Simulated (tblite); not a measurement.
Input of a run (GFN2-xTB geometry optimisation, gas phase (tblite 0.8.0)), started from a force field or distance geometry:
```
{"job": {"kind": "relax", "xc": "GFN2-xTB", "basis": "xTB"}, "charge": 0, "multiplicity": 1}
O     -3.250700     1.593800     0.751400
C     -2.890400     0.528400     0.276500
C     -1.502500     0.118700     0.070900
C     -1.045100    -1.069400    -0.440100
C      0.368700    -1.092000    -0.489000
F      1.050600    -2.146300    -0.957100
C      0.960400     0.067500    -0.058000
S      2.646800     0.571600     0.067400
O      2.815400     1.634500    -0.894500
O      3.423900    -0.648100     0.037200
Cl     2.967800     1.382000     1.906000
S     -0.231000     1.192200     0.438100
H     -3.642900    -0.230100     0.008600
H     -1.671700    -1.903100    -0.739700
```

Output (eV, eV/Å):
```
step      E/eV     max force
  0   -1078.68017    1.501
  1   -1078.74597    1.850
  2   -1078.78037    0.606
  3   -1078.79800    0.389
  4   -1078.81849    0.428
  5   -1078.83170    0.452
  6   -1078.83961    0.376
  7   -1078.84746    0.281
  8   -1078.85421    0.226
  9   -1078.85822    0.160
 10   -1078.86032    0.109
 11   -1078.86239    0.120
 12   -1078.86396    0.115
 13   -1078.86498    0.061
 14   -1078.86543    0.054
 15   -1078.86564    0.050
 16   -1078.86580    0.030
 17   -1078.86598    0.032
 18   -1078.86613    0.028
 19   -1078.86623    0.024
 20   -1078.86630    0.021
 21   -1078.86637    0.022
 22   -1078.86644    0.025
 23   -1078.86652    0.028
 24   -1078.86659    0.028
 25   -1078.86668    0.023
 26   -1078.86678    0.022
 27   -1078.86688    0.025
 28   -1078.86700    0.033
 29   -1078.86713    0.035
 30   -1078.86727    0.029
 31   -1078.86742    0.027
 32   -1078.86756    0.030
 33   -1078.86770    0.035
 34   -1078.86786    0.040
 35   -1078.86803    0.032
 36   -1078.86818    0.028
 37   -1078.86832    0.029
 38   -1078.86846    0.030
 39   -1078.86865    0.038
 40   -1078.86893    0.047
 41   -1078.86934    0.060
 42   -1078.86990    0.071
 43   -1078.87060    0.081
 44   -1078.87144    0.100
 45   -1078.87248    0.110
 46   -1078.87384    0.099
 47   -1078.87536    0.174
 48   -1078.87191    0.483
 49   -1078.87690    0.194
 50   -1078.87675    0.111
 51   -1078.87923    0.087
 52   -1078.88031    0.112
 53   -1078.88152    0.194
 54   -1078.88358    0.172
 55   -1078.88520    0.100
 56   -1078.88651    0.125
 57   -1078.88832    0.105
 58   -1078.88931    0.201
 59   -1078.89108    0.093
 60   -1078.89212    0.095
 61   -1078.89350    0.100
 62   -1078.89535    0.140
 63   -1078.89782    0.216
 64   -1078.90100    0.263
 65   -1078.90355    0.320
 66   -1078.90062    0.363
 67   -1078.90708    0.195
 68   -1078.90815    0.112
 69   -1078.90938    0.128
 70   -1078.91081    0.102
 71   -1078.91150    0.087
 72   -1078.91244    0.073
 73   -1078.91290    0.063
 74   -1078.91301    0.118
 75   -1078.91339    0.035
 76   -1078.91358    0.031
 77   -1078.91380    0.029
 78   -1078.91397    0.034
 79   -1078.91420    0.037
 80   -1078.91446    0.045
 81   -1078.91478    0.053
 82   -1078.91513    0.056
 83   -1078.91549    0.052
 84   -1078.91592    0.048
 85   -1078.91641    0.063
 86   -1078.91696    0.070
 87   -1078.91753    0.054
 88   -1078.91797    0.038
 89   -1078.91820    0.030
 90   -1078.91833    0.026
 91   -1078.91846    0.024
 92   -1078.91857    0.030
 93   -1078.91866    0.042
 94   -1078.91875    0.048
 95   -1078.91886    0.046
 96   -1078.91905    0.044
 97   -1078.91935    0.051
 98   -1078.91969    0.059
 99   -1078.91996    0.047
100   -1078.92012    0.040
101   -1078.92025    0.033
102   -1078.92041    0.044
103   -1078.92058    0.042
104   -1078.92067    0.022
105   -1078.92069    0.031
106   -1078.92072    0.010
107   -1078.92073    0.009
```

Q: Summarise the run.

A: The energy falls by 0.241 eV over 107 L-BFGS steps, the largest force on an atom goes from 1.50 to 0.009 eV/Å, and the atoms move by 0.614 Å rms after alignment. The bond that changes most is C3–S12 (substituted aromatic carbon to thiophene-type sulfur), which lengthens by 0.034 Å. Bonds longer at the end by more than 0.005 Å: 2 of 14; shorter: 8. Among the angles that change most is C7–S8–Cl11, from 109.2° to 100.6°. Among the dihedrals that turn most is C5–C7–S8–O9, from 113° to 172°. The energy rose by more than 1e-5 eV at steps 48, 50 and 66. The first step brought 27 % of the lowering.

Q: What are the final bond lengths?

A: O1=C2 1.201 Å, C2–C3 1.458 Å, C3–C4 1.378 Å, C4–C5 1.402 Å, C5–F6 1.326 Å, C5–C7 1.371 Å, C7–S8 1.761 Å, S8=O9 1.423 Å, S8=O10 1.420 Å, S8–Cl11 2.025 Å, C7–S12 1.701 Å, C3–S12 1.738 Å, C2–H13 1.106 Å, C4–H14 1.074 Å. Numbering counts from 1 in the input's order; the species is `O=S(=O)(c1sc(cc1F)C=O)Cl`.

Run on Arm Neoverse V1, one thread (shared host).

Its GFN2-xTB frequencies are all real (lowest 22 cm⁻¹). One conformer, not necessarily the lowest. 3 starts were optimised and ended at 0.00, 0.02 and 0.03 kcal/mol (GFN2-xTB); the lowest of these is shown.

These are computed values.
